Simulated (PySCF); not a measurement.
HSZn (SMILES [SH][Zn+]), charge +1, singlet, at a GFN2-xTB geometry (such geometries of metal compounds can be far from the true shape).

PySCF was given this input:
```python
from pyscf import gto, scf, dft

mol = gto.Mole()
mol.atom = '''
    Zn   -0.36132780   -0.65142862   -0.26440656
    S     0.58625743    1.18634901    0.41826102
    H     1.45971500    0.56127429    1.24002068
'''
mol.basis = '6-31g**'
mol.charge = 1
mol.verbose = 4
mol.build()

mf = dft.RKS(mol)
mf.xc = 'pbe'
mf.kernel()
mf.analyze()
```

What is the computed HOMO-LUMO gap (PBE/6-31G** (PySCF))?

1.10 eV

Give the nuclear repulsion energy at the level PBE/6-31G**.

128.8910 Eh

What is the computed number of basis functions (PBE/6-31G**)?

57

Predict the HOMO energy from PBE/6-31G**.

-11.98 eV

What is the computed total energy (PBE/6-31G**)?

-2177.0764 Eh
